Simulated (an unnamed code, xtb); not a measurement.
One start, two levels: MoF3Cl3, start shape: trigonal prismatic.

```xyz
7

Mo     0.0387     0.0820     0.0863
F      0.3788     2.1381    -0.0332
F     -0.7921     0.6347     1.9199
F      1.7991     0.1645     1.2052
Cl    -0.5757     0.3997    -2.3501
Cl    -1.9962    -1.4243     0.0196
Cl     1.1475    -1.9947    -0.8475
```
Charge 0, spin multiplicity 1.

With GFN2-xTB as run in xtb the first stationary point (first-order saddle, 74i cm⁻¹; C3v, trigonal prismatic, probably held by the symmetry of the start) lies 40.7 kcal/mol below the start; after following the imaginary mode down by a further 16.0 kcal/mol, the intended bonds are there, in a shape that is octahedral, trans Cl/F, Cl/F, Cl/F; point group C3v.

What does B3LYP (VWN5)-D3(BJ)/def2-TZVP with def2 ECPs, restricted as run in the unnamed code give from the same start?

The same connectivity: the first stationary point (first-order saddle, 70i cm⁻¹; C3v, trigonal prismatic, probably held by the symmetry of the start) lies 72.4 kcal/mol below the start; after following the imaginary mode down by a further 10.9 kcal/mol, the intended bonds are there, in a shape that is octahedral, trans Cl/F, Cl/F, Cl/F; point group C3v.
Distances (Å): Mo1–F2 1.853, Mo1–F3 1.853, Mo1–F4 1.853, Mo1–Cl5 2.273, Mo1–Cl6 2.273, Mo1–Cl7 2.273; angles (°): F2–Mo1–F3 87.2, F2–Mo1–F4 87.2, F2–Mo1–Cl5 89.8, F2–Mo1–Cl6 175.9, F2–Mo1–Cl7 89.8, F3–Mo1–F4 87.2, F3–Mo1–Cl5 89.8, F3–Mo1–Cl6 89.8, F3–Mo1–Cl7 175.9, F4–Mo1–Cl5 175.9, F4–Mo1–Cl6 89.8, F4–Mo1–Cl7 89.8, Cl5–Mo1–Cl6 93.0, Cl5–Mo1–Cl7 93.0 (the first ones only). B3LYP (VWN5)-D3(BJ): Another start of this set ends 1.19 kcal/mol lower at this level (octahedral, trans Cl/Cl, Cl/F, F/F; that end against this one: bond angles, sorted within each element triple, differing by up to 91°; C2v). Bonds are judged by distance (1.2 times the sum of covalent radii, 1.32 for bridging hydrogen, 1.5 where pieces are held stiffly; atoms across a flat four-ring of two O, N, S or halogen bridges, and doubly bridged s-block atoms, are not joined).
